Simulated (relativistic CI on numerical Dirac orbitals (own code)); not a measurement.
**Ra LXXVII: sensitivity of the levels to the model**

Base calculation: Dirac-Coulomb-Breit CI, separate exchange-only KLI orbitals for each configuration, model QED, unscaled Slater integrals.

Configuration list (outside the closed core [Ne]): 3s2, 3s 3p, 3p2, 3s 3d, 3d2, 3p 3d, 3p 4s, 3d 4s, 3s 4s, 3s 4p, 3s 4d, 3s 4f, 3s 5s, 3s 5p, 4s2, 3s 5d. Levels of other configurations are missing.

The lowest level and the first level of each name with at least 55 % of one term (blank where a level has no safe partner in the second run):

| Level | Base (eV) | Shift (eV) |
| --- | --- | --- |
| 3s2 1S_0 | 0.00 | 0.00 |
| 3s 3p 3P°_0 | 186.73 | +0.25 |
| 3s 3p 3P°_1 | 207.43 | +0.25 |
| 3p2 3P_0 | 443.45 | +0.54 |
| 3s 3p 3P°_2 | 1041.08 | +0.25 |
| 3s 3p 1P°_1 | 1087.88 | +0.25 |
| 3p2 3P_1 | 1279.22 | +0.50 |
| 3s 3d 3D_1 | 1307.15 | -0.03 |
| 3s 3d 3D_2 | 1329.18 | +0.10 |
| 3s 3d 3D_3 | 1491.86 | -0.03 |
| 3p 3d 3F°_2 | 1507.12 | +0.31 |
| 3s 3d 1D_2 | 1513.03 | -0.02 |
| 3p2 3P_2 | 2141.76 | +0.47 |
| 3p2 1S_0 | 2166.55 | +0.48 |
| 3p 3d 3P°_0 | 2392.16 | +0.26 |
| 3p 3d 3P°_1 | 2392.50 | +0.25 |
| 3p 3d 3F°_4 | 2549.71 | +0.22 |
| 3p 3d 3D°_3 | 2586.42 | +0.20 |
| 3p 3d 1P°_1 | 2602.82 | +0.21 |
| 3d2 3F_2 | 2632.17 | +0.13 |
| 3d2 3P_0 | 2666.66 | +0.18 |
| 3d2 3F_3 | 2811.49 | +0.06 |

At this charge energies of transitions that change n are usually good to better than 1 %, and those within a shell (Δn = 0) to a few per cent.

Q: One thing was changed in a second run, which moved the levels as shown. Which?
A. non-relativistic limit
B. one mean potential for all configurations
C. configuration mixing switched off
D. Breit term removed
E. QED terms removed

A: B. One mean potential for all configurations. One potential for all configurations removes the relaxation of the orbitals, which moves whole configurations and changes the integrals a little.

LS names give the leading component of a level, which can be under half, so a name can repeat, a term be missing and a line seem to break the LS rules.

Run times: of two timed runs behind this, the shorter needed 0.3 s of wall time and the longer 0.44 s, on one thread (processor not recorded).
